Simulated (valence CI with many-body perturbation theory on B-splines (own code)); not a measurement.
## Which ion has this spectrum?

A relativistic CI+MBPT calculation for an atom or ion with 14 electrons gives these levels (eV):

```csv
J,Parity,E,g
0,even,0.0,
1,even,1591.7,1.48
2,even,1603.9,1.14
2,odd,1875.2,1.47
1,odd,1907.0,1.03
2,odd,1914.5,0.75
1,odd,1992.4,0.91
1,even,2205.3,0.46
2,even,2217.0,1.09
2,odd,2269.6,1.27
3,odd,2273.4,1.09
3,even,2553.8,1.32
2,even,2575.5,1.03
2,even,3208.5,1.30
```

The energies are calculated, and their last digits are not significant.

Question: Which is it?
A. Bk83+
B. Cf84+
C. Fm86+
D. No88+

Answer: C. Fm86+, ground level (3s^2 3p1/2^2) J=0.

Time and hardware: the run behind this took 3 min on one thread of Arm Neoverse V2. The host was shared with other jobs, which can slow a run.
